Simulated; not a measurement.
Cu(pzH)H (C3H5CuN2), relaxed as a singlet with RKS PBE-D4/def2-SVP, starting from the GFN2-xTB geometry. Force threshold 0.02 eV/Å.

Another isomer (singlet) lies 0.03 eV lower at PBE-D4/def2-SVP; other spin states weren't run for this one.

Start:

```xyz
11

C     0.4495    0.9219   -0.4135
C     0.3418    0.1656   -1.5829
C    -0.2192   -1.0277   -1.1925
Cu   -0.1141    0.7393    2.4422
N    -0.0166    0.2321    0.6225
N    -0.4171   -0.9505    0.1372
H     0.8374    1.9140   -0.2918
H     0.6346    0.4575   -2.5692
H    -0.4810   -1.9003   -1.7551
H    -0.8114   -1.6500    0.7478
H    -0.2038    1.0981    3.8553
```

```tsv
step	energy (eV)	largest force component (eV/Å)	SCF passes
1	-50787.9053	1.107	22
2	-50787.9842	0.383	24
3	-50787.9953	0.087	24
4	-50787.9960	0.054	25
5	-50787.9961	0.017	25
```

Force components are those of the run's own axes.

End:

```tsv
atom	x (Å)	y (Å)	z (Å)
C1	0.459	0.932	-0.432
C2	0.346	0.167	-1.614
C3	-0.221	-1.040	-1.209
Cu4	-0.124	0.729	2.475
N5	-0.008	0.243	0.629
N6	-0.414	-0.946	0.133
H7	0.852	1.945	-0.291
H8	0.639	0.454	-2.628
H9	-0.498	-1.942	-1.766
H10	-0.809	-1.636	0.775
H11	-0.223	1.093	3.928
```

By distances, no bond broke or formed. The bond that changes most is Cu4–H11, from 1.46 to 1.50 Å (atoms count from 1).

No frequencies were taken in this run, so the end may be a saddle point.

Run time 7 s (4 threads of Arm Neoverse V1 on a shared host).
